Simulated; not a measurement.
Values are calculated unless marked as measured or tabulated.
Question: Isoelectronic series with 53 electrons, all held in the configuration [Kr] 4d10 5s2 5p5, which need not be the ground one along the series. Code: a radial shooting solver on a logarithmic mesh with Libxc functionals. Model: scalar-relativistic Kohn-Sham, r2SCAN, spin-polarised, spherical densities, finite nucleus; open shells are filled with parallel spins first (spin-orbit coupling, left out, can overturn this in heavy ions); meta-GGA in the generalised Kohn-Sham scheme; Fermi nuclear charge, rms radius of each element as measured or else 0.836 A^(1/3) + 0.57 fm. Total energies (hartree) and mean radii <r> (bohr):

ion,E (hartree),5p down,5p up,5s down
I,-7117.11998,2.477,2.450,1.985
Ce5+,-8855.9659,1.604,1.601,1.445
Eu10+,-10814.5939,1.251,1.250,1.159
Er15+,-13000.0917,1.038,1.038,0.9743
Ta20+,-15421.3643,0.8917,0.8913,0.8416
Pt25+,-18089.1842,0.7826,0.7824,0.7405
Ra35+,-24218.3627,0.6296,0.6295,0.5947
Np40+,-27714.5989,0.5733,0.5732,0.5396
Cf45+,-31527.4408,0.5259,0.5259,0.4926
Lr50+,-35685.5806,0.4854,0.4854,0.4516
Hs55+,-40226.3623,0.4503,0.4503,0.4155
Og65+,-50645.7150,0.3924,0.3924,0.3539

Estimate the row of Bi30+.

Answer: E (hartree) -21016.4360; 5p down 0.6978; 5p up 0.6977; 5s down 0.6603.

Run times: 13 timed runs behind this took 0.14 to 0.16 s of wall time each (median 0.15 s), on one thread (processor not recorded).
